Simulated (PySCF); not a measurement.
Trend along the halogens: MB molecules

PBE0 with double-zeta basis sets in PySCF, for the lowest determinant that a PBE0 search found; no spin–orbit coupling. De refers to high-spin ground-configuration atoms. A positive dipole means M(−)B(+).

```csv
M,basis,state (unpaired electrons),Re (Å),ωe (cm⁻¹),De (eV),μ (D)
F,x2c-SVPall,singlet (closed shell),1.263,1427,7.85,-1.20
Cl,def2-SVP,singlet (closed shell),1.719,860,5.38,-1.77
Br,cc-pVDZ/cc-pVDZ-PP,singlet (closed shell),1.907,691,4.53,-1.33
I,x2c-SVPall,singlet (closed shell),2.127,597,3.81,-1.62
At,def2-SVP,singlet (closed shell),2.232,549,3.44,-1.51
```

(1) By what factor does the bond length vary along the series?

The rows differ in basis set, which adds steps of its own.

Relativity is treated differently too: F spin-free X2C; Cl no relativity; Br scalar-relativistic core potentials; I spin-free X2C; At scalar-relativistic core potentials.

Down a group bonds as a rule get longer and wavenumbers fall, partly through the reduced mass; this series shows no clear exception.

These are scalar-relativistic numbers at best; spin–orbit coupling would shift them, the dissociation energy most.

Results:

(1) At PBE0 it runs from 1.263 Å (BF) to 2.232 Å (BAt), a factor of 1.77.
